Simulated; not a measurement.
The gradient vanishes at this geometry of [SbBr2]+.

```xyz
3

Sb     0.8524     0.4747     0.2840
Br    -0.7919     1.1450    -1.3549
Br    -0.0605    -1.6197     1.0708
```
Charge +1, spin multiplicity 1.

Problem. Is this stationary point a minimum or a saddle point for r2SCAN/def2-TZVP with def2 ECPs, unrestricted as run? Give the evidence from the Hessian.

Solution. Minimum. Modes (cm⁻¹): 95, 291, 292. No other multiplicity that converged ends lower. At this point <S²> = 0.00. Spin–orbit coupling is left out, which matters for heavy atoms.
